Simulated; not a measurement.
Born–Oppenheimer molecular dynamics of FH7O2Si2 (12 atoms, charge 0, multiplicity 1). It starts at the highest image of a converged band. Of that band: Neighbouring images differ by up to 1.3 eV, so the band resolves the path poorly. A vibrational analysis at the climbing image gives one clearly imaginary mode, 1084i cm⁻¹: a first-order saddle point.

Computed with an electronic-structure code, RHF/def2-SVP.

```yaml
ensemble: NVE (velocity Verlet)
time_step: 0.5 fs
steps_asked: 200
starting_velocities_drawn_for: 100 K
seed: 6954
```

Frames 1 fs apart, positions in Å, forces in eV/Å.

Velocities at 20.0 fs (Å/ps):

```
Si -0.70 -5.06 -0.78
O -1.84 -0.53 2.51
O -2.32 -0.95 -0.86
Si 0.76 1.06 0.37
H 17.30 5.07 0.87
H -0.24 -5.36 3.03
H -1.71 55.85 3.72
F 3.00 4.10 -1.38
H -14.11 -3.94 -4.97
H 13.58 5.28 -3.45
H -3.66 -0.32 8.74
H -3.45 1.26 3.17
```

```xyz
12
Properties=species:S:1:pos:R:3:forces:R:3 time_fs=20.0 energy_less_start_eV=-0.167 T=229
Si 0.084 1.121 0.207 0.23 -2.91 -0.52
O 1.469 0.688 -0.830 -0.50 -0.33 0.54
O -0.428 -0.476 0.449 -0.32 0.42 0.00
Si -1.188 -1.921 0.285 0.36 0.15 0.48
H -1.017 1.784 -0.512 0.14 -0.17 0.18
H 0.434 1.500 1.578 -0.03 0.22 -0.09
H 1.712 2.087 -0.732 0.56 -0.28 -0.48
F 1.123 2.717 -0.358 0.00 2.84 0.32
H 1.968 -0.102 -0.692 -0.31 -0.24 0.03
H -1.790 -2.358 1.587 0.05 0.20 -0.32
H -0.195 -2.973 -0.079 -0.13 0.15 -0.10
H -2.244 -1.844 -0.746 -0.05 -0.04 -0.04
12
Properties=species:S:1:pos:R:3:forces:R:3 time_fs=21.0 energy_less_start_eV=-0.173 T=234
Si 0.084 1.115 0.207 0.56 -3.04 -0.45
O 1.467 0.687 -0.827 -0.68 -0.15 0.55
O -0.431 -0.476 0.448 -0.32 0.46 0.01
Si -1.188 -1.920 0.285 0.32 0.16 0.36
H -0.999 1.789 -0.511 -0.04 -0.09 0.09
H 0.433 1.496 1.580 -0.05 0.23 -0.15
H 1.714 2.141 -0.732 1.47 -1.15 -1.04
F 1.126 2.721 -0.360 -0.89 3.84 0.89
H 1.952 -0.107 -0.697 -0.21 -0.45 0.07
H -1.776 -2.352 1.582 -0.06 0.14 -0.14
H -0.199 -2.972 -0.071 -0.06 0.10 -0.15
H -2.247 -1.843 -0.743 -0.02 -0.05 -0.03
12
Properties=species:S:1:pos:R:3:forces:R:3 time_fs=22.0 energy_less_start_eV=-0.204 T=259
Si 0.083 1.109 0.206 0.87 -2.99 -0.36
O 1.464 0.686 -0.824 -0.70 -0.07 0.55
O -0.433 -0.477 0.448 -0.31 0.47 0.01
Si -1.187 -1.918 0.286 0.26 0.18 0.20
H -0.982 1.792 -0.508 -0.23 -0.01 -0.01
H 0.432 1.493 1.581 -0.06 0.22 -0.20
H 1.730 2.184 -0.741 1.69 -1.40 -1.17
F 1.129 2.728 -0.360 -1.17 4.06 1.08
H 1.935 -0.117 -0.701 -0.19 -0.50 0.07
H -1.763 -2.345 1.576 -0.18 0.06 0.07
H -0.204 -2.971 -0.064 0.01 0.03 -0.21
H -2.251 -1.843 -0.741 0.01 -0.06 -0.01
12
Properties=species:S:1:pos:R:3:forces:R:3 time_fs=23.0 energy_less_start_eV=-0.287 T=321
Si 0.083 1.101 0.204 1.12 -2.75 -0.28
O 1.462 0.685 -0.821 -0.55 -0.20 0.54
O -0.436 -0.477 0.447 -0.29 0.45 0.01
Si -1.185 -1.917 0.287 0.17 0.19 0.03
H -0.967 1.796 -0.506 -0.39 0.04 -0.09
H 0.431 1.493 1.580 -0.07 0.20 -0.23
H 1.761 2.214 -0.760 0.76 -0.76 -0.59
F 1.131 2.737 -0.361 -0.34 3.28 0.56
H 1.915 -0.131 -0.704 -0.26 -0.35 0.03
H -1.751 -2.336 1.571 -0.29 -0.01 0.27
H -0.209 -2.969 -0.059 0.09 -0.03 -0.25
H -2.255 -1.843 -0.738 0.04 -0.06 0.01
12
Properties=species:S:1:pos:R:3:forces:R:3 time_fs=24.0 energy_less_start_eV=-0.343 T=365
Si 0.083 1.093 0.203 1.25 -2.39 -0.25
O 1.458 0.685 -0.817 -0.32 -0.45 0.52
O -0.439 -0.477 0.446 -0.26 0.39 0.01
Si -1.184 -1.916 0.287 0.08 0.17 -0.09
H -0.955 1.799 -0.504 -0.48 0.05 -0.14
H 0.429 1.495 1.577 -0.06 0.16 -0.22
H 1.800 2.237 -0.786 -0.63 0.11 0.29
F 1.132 2.748 -0.361 0.93 2.23 -0.26
H 1.893 -0.148 -0.708 -0.37 -0.07 -0.02
H -1.743 -2.328 1.568 -0.36 -0.06 0.41
H -0.213 -2.968 -0.057 0.15 -0.07 -0.28
H -2.258 -1.843 -0.736 0.07 -0.06 0.02
12
Properties=species:S:1:pos:R:3:forces:R:3 time_fs=25.0 energy_less_start_eV=-0.358 T=377
Si 0.084 1.083 0.202 1.26 -1.96 -0.28
O 1.455 0.683 -0.813 -0.14 -0.69 0.51
O -0.442 -0.477 0.445 -0.24 0.30 0.02
Si -1.183 -1.915 0.288 -0.03 0.09 -0.13
H -0.949 1.803 -0.504 -0.48 0.01 -0.13
H 0.426 1.498 1.572 -0.05 0.13 -0.19
H 1.832 2.260 -0.808 -1.66 0.68 0.96
F 1.135 2.759 -0.361 1.89 1.50 -0.89
H 1.868 -0.166 -0.711 -0.44 0.19 -0.07
H -1.738 -2.321 1.569 -0.38 -0.09 0.47
H -0.215 -2.967 -0.057 0.18 -0.09 -0.29
H -2.261 -1.844 -0.733 0.09 -0.06 0.03
12
Properties=species:S:1:pos:R:3:forces:R:3 time_fs=26.0 energy_less_start_eV=-0.394 T=406
Si 0.085 1.073 0.200 1.16 -1.53 -0.36
O 1.452 0.682 -0.809 -0.08 -0.81 0.49
O -0.446 -0.477 0.444 -0.24 0.18 0.04
Si -1.182 -1.913 0.288 -0.15 -0.05 -0.09
H -0.946 1.808 -0.505 -0.39 -0.07 -0.09
H 0.423 1.503 1.565 -0.03 0.11 -0.14
H 1.849 2.290 -0.822 -2.03 0.85 1.22
F 1.138 2.772 -0.361 2.26 1.22 -1.15
H 1.838 -0.183 -0.715 -0.42 0.30 -0.10
H -1.736 -2.314 1.574 -0.35 -0.09 0.41
H -0.216 -2.968 -0.060 0.18 -0.07 -0.27
H -2.263 -1.846 -0.730 0.10 -0.05 0.04
12
Properties=species:S:1:pos:R:3:forces:R:3 time_fs=27.0 energy_less_start_eV=-0.488 T=477
Si 0.086 1.062 0.199 0.98 -1.10 -0.47
O 1.448 0.680 -0.804 -0.15 -0.75 0.47
O -0.449 -0.476 0.443 -0.24 0.04 0.08
Si -1.181 -1.912 0.289 -0.26 -0.25 0.03
H -0.947 1.811 -0.506 -0.25 -0.17 -0.01
H 0.420 1.509 1.557 -0.01 0.10 -0.09
H 1.847 2.328 -0.824 -1.64 0.64 1.00
F 1.142 2.785 -0.363 1.92 1.39 -0.96
H 1.805 -0.197 -0.720 -0.31 0.23 -0.11
H -1.738 -2.309 1.584 -0.27 -0.07 0.26
H -0.215 -2.968 -0.066 0.14 -0.02 -0.24
H -2.264 -1.848 -0.726 0.09 -0.05 0.03
12
Properties=species:S:1:pos:R:3:forces:R:3 time_fs=28.0 energy_less_start_eV=-0.586 T=552
Si 0.088 1.052 0.197 0.76 -0.68 -0.57
O 1.444 0.677 -0.799 -0.27 -0.54 0.44
O -0.453 -0.476 0.443 -0.25 -0.11 0.12
Si -1.180 -1.911 0.290 -0.37 -0.48 0.20
H -0.951 1.813 -0.508 -0.09 -0.27 0.07
H 0.416 1.516 1.548 0.02 0.08 -0.03
H 1.830 2.372 -0.817 -0.39 -0.05 0.21
F 1.147 2.799 -0.364 0.74 2.05 -0.22
H 1.768 -0.208 -0.726 -0.15 0.02 -0.11
H -1.742 -2.304 1.595 -0.16 -0.03 0.06
H -0.213 -2.969 -0.074 0.09 0.05 -0.18
H -2.264 -1.851 -0.722 0.07 -0.04 0.01
12
Properties=species:S:1:pos:R:3:forces:R:3 time_fs=29.0 energy_less_start_eV=-0.605 T=567
Si 0.090 1.040 0.195 0.52 -0.23 -0.63
O 1.441 0.675 -0.794 -0.34 -0.33 0.40
O -0.456 -0.475 0.442 -0.26 -0.28 0.17
Si -1.179 -1.910 0.290 -0.47 -0.71 0.38
H -0.956 1.812 -0.509 0.06 -0.35 0.13
H 0.413 1.523 1.539 0.04 0.07 0.02
H 1.809 2.415 -0.809 1.45 -1.07 -1.01
F 1.153 2.813 -0.366 -1.03 2.99 0.95
H 1.730 -0.220 -0.733 0.00 -0.18 -0.13
H -1.748 -2.299 1.608 -0.05 0.00 -0.15
H -0.210 -2.970 -0.084 0.02 0.12 -0.12
H -2.264 -1.854 -0.719 0.05 -0.02 -0.01
12
Properties=species:S:1:pos:R:3:forces:R:3 time_fs=30.0 energy_less_start_eV=-0.598 T=564
Si 0.092 1.029 0.193 0.30 0.27 -0.62
O 1.437 0.672 -0.789 -0.28 -0.28 0.33
O -0.460 -0.475 0.441 -0.27 -0.46 0.21
Si -1.179 -1.909 0.291 -0.55 -0.92 0.52
H -0.960 1.809 -0.509 0.17 -0.40 0.17
H 0.410 1.531 1.530 0.06 0.03 0.06
H 1.802 2.449 -0.809 2.44 -1.60 -1.70
F 1.158 2.830 -0.367 -2.00 3.40 1.61
H 1.692 -0.233 -0.742 0.09 -0.23 -0.16
H -1.755 -2.294 1.619 0.06 0.03 -0.33
H -0.206 -2.969 -0.095 -0.03 0.19 -0.05
H -2.263 -1.857 -0.715 0.01 -0.01 -0.04
12
Properties=species:S:1:pos:R:3:forces:R:3 time_fs=31.0 energy_less_start_eV=-0.671 T=619
Si 0.095 1.018 0.191 0.11 0.80 -0.51
O 1.433 0.668 -0.783 -0.11 -0.47 0.23
O -0.464 -0.475 0.441 -0.27 -0.65 0.26
Si -1.178 -1.908 0.292 -0.63 -1.09 0.61
H -0.962 1.801 -0.507 0.22 -0.42 0.16
H 0.407 1.540 1.521 0.08 -0.01 0.08
H 1.817 2.467 -0.825 1.43 -0.99 -1.01
F 1.162 2.848 -0.368 -1.01 2.64 0.91
H 1.655 -0.248 -0.751 0.13 -0.08 -0.20
H -1.761 -2.289 1.626 0.14 0.03 -0.45
H -0.203 -2.967 -0.106 -0.07 0.23 0.01
H -2.261 -1.860 -0.712 -0.02 0.00 -0.07
```

Of the whole run (100 fs, mean temperature of the second half 818 K): The conserved energy stayed within 0.16 meV per atom of its start (net change -0.15 meV per atom), so the integration is sound. The system heated up, since it started high on the potential surface and ran downhill. A run of 0.1 ps of so small a system gives no equilibrium averages. The orbitals stay closed-shell, which can raise the energy where a bond breaks towards radicals; this wasn't checked here.

Time of the run: 4.6 min on 2 threads of Arm Neoverse V1 (shared host), peak memory 0.23 GiB.
